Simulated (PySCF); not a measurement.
A table of computed properties in which two entries of one column were swapped by mistake.

```csv
no.,species (SMILES),level of the electronic properties,HOMO energy,smallest rotational constant,HOMO–LUMO gap
1,CC(=O)c1ccccc1[S-],PBE0/pcSseg-1,-1.07 eV,3.664 GHz,3.74 eV
2,CC(=O)/N=C/C=C\F,PBE0/pcSseg-1,-7.24 eV,0.778 GHz,5.38 eV
3,CCC[P@@](C)(=N)C(F)(F)F,PBE0/pcSseg-1,-6.92 eV,0.703 GHz,7.95 eV
4,N#CC[C@@H](C=O)CF,B3LYP/def2-SVPD,-7.98 eV,0.979 GHz,6.11 eV
5,C=CN(C)[SiH](P)P,B3LYP/def2-SVPD,-5.88 eV,0.695 GHz,5.52 eV
6,C/C=C/F,CAM-B3LYP/def2-SVPD,-8.69 eV,0.673 GHz,10.21 eV
7,C=C(/C=N/C)C(=O)O,PBE0/def2-SVPD,-7.38 eV,0.934 GHz,5.29 eV
```

Geometries and rotational constants: GFN2-xTB. Each SMILES stands for a single optimised conformer of the isolated species, non-relativistic unless stated. Electronic properties by PySCF.

The conformers computed, where there is a choice (atom-mapped SMILES and torsion angles):
- `[CH3:1][C:2](=[O:3])[c:4]1[cH:5][cH:6][cH:7][cH:8][c:9]1[S-:10]`: C1–C2–C4–C5 -179°
- `[CH3:1][C:2](=[O:3])/[N:4]=[CH:5]/[CH:6]=[CH:7]\[F:8]`: C1–C2–N4–C5 104°, N4–C5–C6–C7 179°
- `[CH3:1][CH2:2][CH2:3][P@@:4]([CH3:5])(=[NH:6])[C:7]([F:8])([F:9])[F:10]`: C1–C2–C3–P4 172°, C2–C3–P4–C5 178°, C3–P4–C7–F8 47°
- `[N:1]#[C:2][CH2:3][C@@H:4]([CH:5]=[O:6])[CH2:7][F:8]`: C2–C3–C4–C5 173°, C3–C4–C5–O6 -8°, C3–C4–C7–F8 174°
- `[CH2:1]=[CH:2][N:3]([CH3:4])[SiH:5]([PH2:6])[PH2:7]`: C1–C2–N3–C4 -2°, C2–N3–Si5–P6 155°, H–P6–Si5–N3 -64°, H–P6–Si5–N3 -157°, H–P7–Si5–N3 172°, H–P7–Si5–N3 -96°
- `[CH2:1]=[C:2](/[CH:3]=[N:4]/[CH3:5])[C:6](=[O:7])[OH:8]`: C1–C2–C3–N4 -3°, C1–C2–C6–O7 -173°, H–O8–C6–C2 180°

Question: Which two entries changed places?

Answer: The smallest rotational constant of rows 1 and 6. The true values are 0.673 GHz for `CC(=O)c1ccccc1[S-]` (17 atoms, 80 electrons) and 3.664 GHz for `C/C=C/F` (9 atoms, 32 electrons), the smallest and the largest in that column.

Question: Restore the column in rising order.

Answer: row 1: 0.673 GHz, row 5: 0.695 GHz, row 3: 0.703 GHz, row 2: 0.778 GHz, row 7: 0.934 GHz, row 4: 0.979 GHz, row 6: 3.664 GHz.

Question: Give the restored column in cm⁻¹.

Answer: row 1: 0.0225 cm⁻¹, row 2: 0.0260 cm⁻¹, row 3: 0.0235 cm⁻¹, row 4: 0.0326 cm⁻¹, row 5: 0.0232 cm⁻¹, row 6: 0.1222 cm⁻¹, row 7: 0.0311 cm⁻¹.

Wall time of the runs: TDDFT CAM-B3LYP/def2-SVPD (9 atoms), 8 s; TDDFT PBE0/def2-SVPD (15 atoms), 36 s; PBE0/pcSseg-1 NMR shielding (3 runs, 14 to 21 atoms), 25 to 98 s each; TDDFT B3LYP/def2-SVPD (2 runs, 14 to 18 atoms), 55 to 64 s each. They ran on one thread of various Arm Neoverse processors (where recorded). Each time covers all that its run computed. Some hosts were shared with other jobs.
